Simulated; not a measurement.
Reactions of `C=C(F)C(F)(F)F`.

Calculated with an electronic-structure code (gas phase, PBE0-D4/def2-TZVP geometries, no zero-point term in ΔE). CCSD(T)/CBS adds triple-zeta CCSD(T) − MP2 to the extrapolated MP2 energy (def2 sets, frozen cores). This one scheme is used for every species, atoms too. DFT in def2-TZVPP. No spin–orbit coupling; open shells (•) take unrestricted orbitals. Spin–orbit coupling would lower the free atoms: a little for C, F. Each species was taken in one conformer, which may not be the lowest.

| reaction | ωB97M-V (kJ/mol) | CCSD/CBS(def2) (kJ/mol) | r2SCAN-D4 (kJ/mol) | ωB97X-V (kJ/mol) |
| --- | --- | --- | --- | --- |
| `C=C(F)C(F)(F)F` → `C=C(F)F` + `F[C]F` | 268 | 275 | 286 | 277 |
| `C=C(F)C(F)(F)F` + H–F → `FC(F)(F)F` + `C=CF` | -7 | 1 | -9 | -8 |
| `C=C(F)C(F)(F)F` + `[NH2][AlH2]` → `C=C(F)[NH][AlH2]` + `FC(F)F` | -11 | -10 | -16 | -13 |
| `C=C(F)C(F)(F)F` → `F/C=C(\F)C(F)F` | 71 | 69 | 72 | 69 |
| `C=C(F)C(F)(F)F` + H₂ → `C=CC(F)(F)F` + H–F | -98 | -116 | -90 | -96 |
| `C=C(F)C(F)(F)F` → `FC(F)=CC(F)F` | 28 | 29 | 27 | 26 |
| `C=C(F)C(F)(F)F` → `FC1(F)CC1(F)F` | 100 | 108 | 101 | 91 |
| `C=C(F)C(F)(F)F` → 3 C• + 4 F• + 2 H• | 3825 | 3716 | 3842 | 3818 |
| `C=C(F)C(F)(F)F` + H₂ → `C=C(F)C(F)F` + H–F | -43 | -60 | -35 | -42 |
| `C=C(F)C(F)(F)F` + H₂O → `OC(F)(F)F` + `C=CF` | -12 | -6 | -13 | -14 |

(1) Give the CCSD(T)/CBS values in the same order. (An estimate is asked.)

Largest T1 diagnostic: 0.017, for `F[C]F`.

## Answers

(1) Computed: 275, 4, -9, 70, -113, 29, 109, 3799, -57, -4 kJ/mol.

Wall-clock times of runs on species here (2 to 10 atoms): PBE0-D4/def2-TZVPP single point (17 runs), 0.05 to 2.9 s each; B97M-V/def2-TZVPP single point (16 runs), 0.15 to 9 s each; PBE0-D4/def2-TZVP relaxation (17 runs), 0.15 to 55 s each; PBE0-D4/def2-TZVP vibrational analysis (16 runs), 0.15 s to 2.6 min each. They ran on 2 to 4 threads of various AMD EPYC and Arm Neoverse processors (where recorded). Some hosts were shared with other jobs. The program was a development build.
